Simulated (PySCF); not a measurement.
C₂H₆AlCl, triplet, geometry from GFN2-xTB (such geometries of metal compounds can be far from the true shape) (a higher spin typed on purpose: for a closed-shell molecule this is an excited state).

Here is a job for PySCF.
```python
from pyscf import gto, scf, mp

mol = gto.Mole()
mol.atom = '''
    Al    0.271241    0.586158    0.379600
    C     1.867871   -0.785804   -0.094239
    H     1.500749   -1.739977   -0.458322
    H     2.528356   -0.911523    0.754817
    H     2.363617   -0.241130   -0.893259
    C    -0.276916   -0.987749    1.750137
    H    -0.479454   -1.926424    1.244523
    H    -1.192939   -0.576001    2.165147
    H     0.476783   -1.104691    2.519037
    Cl   -1.074646    0.560059   -1.188361
'''
mol.basis = 'cc-pv(d+d)z'
mol.charge = 0
mol.spin = 2
mol.verbose = 5
mol.build()

mf = scf.UHF(mol)
mf.kernel()

pt = mp.MP2(mf, frozen=12)
pt.kernel()
print('E(MP2) = %.10f' % pt.e_tot)
```

### Question
What does this run give for the number of basis functions, SCF-reference Mulliken (on the basis functions themselves) charges in atom order, nuclear repulsion energy, SCF-reference HOMO energy?

### Answer

| Item | Value |
|---|---|
| number of basis functions | 104 |
| SCF-reference Mulliken (on the basis functions themselves) charges in atom order | Al1 0.39, C2 -0.25, H3 0.08, H4 0.07, H5 0.08, C6 -0.25, H7 0.08, H8 0.08, H9 0.07, Cl10 -0.36 |
| nuclear repulsion energy | 189.4917 Eh |
| SCF-reference HOMO energy | -7.76 eV |

These values belong to the state on which the SCF converged, which isn't shown to be the lowest.
